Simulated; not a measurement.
Isolated molecules relaxed with PBE0-D4/def2-TZVP; ΔE leaves out vibrations. CBS: MP2 limit from def2 TZ/QZ plus the TZ coupled-cluster correction, frozen cores. This one scheme is used for every species. Functionals use def2-TZVPP. Scalar relativity is left out up to krypton. One conformer a species, not always the lowest.

Reaction (cleavage of the B–Zn bond): `C[B](C)[ZnH]` + `C=C=N` → `C=C=NB(C)C` + `[ZnH2]`

```
       species  PBE energy (Eh)
`C[B](C)[ZnH]`      -1884.24675
       `C=C=N`       -132.60314
  `C=C=NB(C)C`       -236.61678
      `[ZnH2]`      -1780.28950
```

Work out ΔE.

ΔE = (-236.61678) + (-1780.28950) − (-1884.24675) − (-132.60314) = -0.05639 Eh = -148.1 kJ/mol. CCSD(T)/CBS gives -147.3 kJ/mol.

Largest T1 diagnostic among the species: 0.016.

From PBE to PBE0 (25 % exact exchange), in def2-TZVPP and without D4, ΔE moves by −3.0 kJ/mol. In def2-TZVPP, CCSD(T) changes the Hartree–Fock value by +12.0 kJ/mol (the triples alone add +0.1 kJ/mol) and MP2 by +4.6 kJ/mol.

Wall-clock times of runs on species here (3 to 14 atoms): PBE0-D4/def2-TZVPP single point (4 runs), 0.6 to 3.8 s each on 2 to 4 threads; CCSD(T)/def2-TZVPP single point (2 runs), 4.2 s to 19 min each on 4 threads. They ran on Arm Neoverse V1 or Arm Neoverse V2 (where recorded). Some hosts were shared, and the program was a development build.
